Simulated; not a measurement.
The gradient vanishes at this geometry of Si(CH3)(OH)3.

```xyz
11

Si    -0.0978     0.0000    -0.3726
C     -0.1354     0.0000     1.4731
H     -1.1719     0.0000     1.8192
H      0.3506    -0.8889     1.8809
H      0.3506     0.8889     1.8809
O      1.4167     0.0000    -1.0268
H      2.1697     0.0000    -0.4375
O     -0.8611     1.3561    -0.8863
H     -0.5802     1.7292    -1.7223
O     -0.8611    -1.3561    -0.8863
H     -0.5802    -1.7292    -1.7223
```
Charge 0, spin multiplicity 1.

Task: A frequency calculation with PBE0/def2-TZVP, restricted as run follows. What does it show?

Result: Saddle of order 2, 249i, 124i cm⁻¹. Harmonic wavenumbers (cm⁻¹): 249i, 124i, 139, 210, 224, 246, 328, 346, 355, 684, 734, 771, 794, 803, 815, 931, 948, 963, 1288, 1448, 1452, 3058, 3141, 3146, 3932, 3934, 3953. The lowest imaginary mode moves mainly H7. Stepping along it and relaxing lowers the energy by 1.75 kcal/mol: the bonds are kept, in a shape that is tetrahedral (that point against this one: another conformation, C–Si–O–H torsions 59/108/167° against 0/151°), and the point group is then C1 (minimum).
